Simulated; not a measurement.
Reactions of `BSBS`.

Isolated molecules relaxed with PBE0-D4/def2-TZVP; ΔE leaves out vibrations. CCSD(T)/CBS is the MP2 limit (def2-TZVPP, def2-QZVPP) plus CCSD(T) − MP2 in def2-TZVPP, frozen cores. This one scheme is used for every species. For Ge outer-core shells are correlated without core-valence functions, which leaves a few kJ/mol of doubt a bond. Scalar relativity is left out up to krypton. One conformer a species, not always the lowest.

(1) Order these by ΔE at CCSD(T)/CBS, lowest first. (Best estimate.)
A. `BSBS` + CH₃OH → `COBS` + `BS`
B. `BSBS` + `[AlH2][SiH2][GeH3]` → `B[SiH2][GeH3]` + `[AlH2][S]BS`
C. `BSBS` + `CB(N)Cl` → `BSBC` + `NB(S)Cl`
D. `BSBS` + `O=[CH][GeH3]` → `[BH2][GeH2][CH]=O` + `SBS`
E. `BSBS` + `C[SiH2][SiH2]S` → `SBS` + `BS[SiH2][SiH2]C`
F. `BSBS` + `C[SiH2]N[SiH3]` → `B[SiH2]N[SiH3]` + `CSBS`

Largest T1 diagnostic: 0.016, for `[BH2][GeH2][CH]=O`.

Answers

(1) A (-16.9 kcal/mol), E (-3.8 kcal/mol), B (-0.3 kcal/mol), C (+7.0 kcal/mol), D (+20.6 kcal/mol), F (+37.9 kcal/mol).

Wall-clock times of runs on species here: PBE0-D4/def2-TZVP vibrational analysis (17 runs), 8 s to 3.9 min each. They ran on 2 to 4 threads of various AMD EPYC, Arm Neoverse and Intel Xeon processors (where recorded). Some shared hosts; development build.
